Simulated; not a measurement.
Cu(C2H4)(NH2) (C2H6CuN), relaxed as a singlet with RKS PBE0-D4/def2-SVP, starting from the GFN2-xTB geometry. Force threshold 0.02 eV/Å.

Start:

Cartesian coordinates in Å:
```
Cu 0.057 0.008 -0.538
C 0.223 -0.704 1.275
C -0.424 0.526 1.284
H -0.347 -1.617 1.389
H 1.261 -0.772 1.572
H 0.109 1.419 1.584
H -1.499 0.576 1.400
N 0.185 0.143 -2.265
H 0.939 0.584 -2.768
H -0.504 -0.164 -2.934
```

| step | energy (eV) | largest force component (eV/Å) | SCF passes |
| --- | --- | --- | --- |
| 1 | -48282.1759 | 0.712 | 30 |
| 2 | -48282.2454 | 0.528 | 33 |
| 3 | -48282.2648 | 0.107 | 34 |
| 4 | -48282.2660 | 0.025 | 28 |
| 5 | -48282.2662 | 0.011 | 29 |

Force components are those of the run's own axes.

End:

```
atom   x (Å)   y (Å)   z (Å)
 Cu1   0.044   0.032  -0.527
  C2   0.215  -0.701   1.335
  C3  -0.430   0.522   1.361
  H4  -0.349  -1.640   1.361
  H5   1.286  -0.782   1.549
  H6   0.112   1.444   1.595
  H7  -1.523   0.586   1.408
  N8   0.185   0.151  -2.301
  H9   0.957   0.572  -2.807
 H10  -0.496  -0.184  -2.974
```

By distances, no bond broke or formed. The bond that changes most is Cu1–C2, from 1.96 to 2.01 Å (atoms count from 1).

No frequencies were taken in this run, so the end may be a saddle point.

Hardware: 4 threads of Arm Neoverse V2 on a shared host. Wall time 14 s.
